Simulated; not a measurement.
Results of a calculation; reference values are marked as such.
Isoelectronic series with 31 electrons, all held in the configuration [Ar] 3d10 4s2 4p1, which need not be the ground one along the series. Code: a radial shooting solver on a logarithmic mesh with Libxc functionals. Model: Dirac Kohn-Sham, BLYP, spin-unpolarised, spherical densities, finite nucleus; open shells fill j = l - 1/2 first; Fermi nuclear charge, rms radius of each element as measured or else 0.836 A^(1/3) + 0.57 fm. Total energies (hartree) and orbital eigenvalues (eV) (* marks an orbital that is empty in some or all of the ions):

| ion | E (hartree) | 4p3/2* | 4p1/2 | 4s1/2 |
|---|---|---|---|---|
| Am64+ | -26912.7394 | -4318.886 | -4704.788 | -4857.042 |
| Cm65+ | -27604.2392 | -4446.352 | -4855.087 | -5010.407 |
| Bk66+ | -28307.8254 | -4575.772 | -5008.510 | -5166.840 |
| Cf67+ | -29024.0916 | -4707.150 | -5165.129 | -5326.452 |
| Es68+ | -29753.6980 | -4840.491 | -5325.017 | -5489.367 |
| Fm69+ | -30496.5373 | -4975.805 | -5488.243 | -5655.586 |
| Md70+ | -31253.4425 | -5113.094 | -5654.891 | -5825.264 |
| No71+ | -32024.5171 | -5252.368 | -5825.041 | -5998.438 |
| Lr72+ | -32809.6008 | -5393.637 | -5998.767 | -6175.099 |
| Rf73+ | -33610.0708 | -5536.901 | -6176.182 | -6355.499 |
| Db74+ | -34425.8556 | -5682.171 | -6357.375 | -6539.644 |
| Sg75+ | -35257.3823 | -5829.454 | -6542.448 | -6727.627 |
| Bh76+ | -36105.1027 | -5978.757 | -6731.512 | -6919.544 |
| Hs77+ | -36969.7742 | -6130.087 | -6924.691 | -7115.546 |
| Mt78+ | -37850.3086 | -6283.461 | -7122.061 | -7315.454 |
| Ds79+ | -38748.8575 | -6438.875 | -7323.801 | -7519.667 |
| Rg80+ | -39666.4593 | -6596.335 | -7530.070 | -7728.390 |
| Cn81+ | -40602.3711 | -6755.856 | -7740.974 | -7941.501 |

Run times: 18 timed runs behind this needed 0.12 to 0.13 s of wall time each (median 0.12 s), on one thread (processor not recorded).
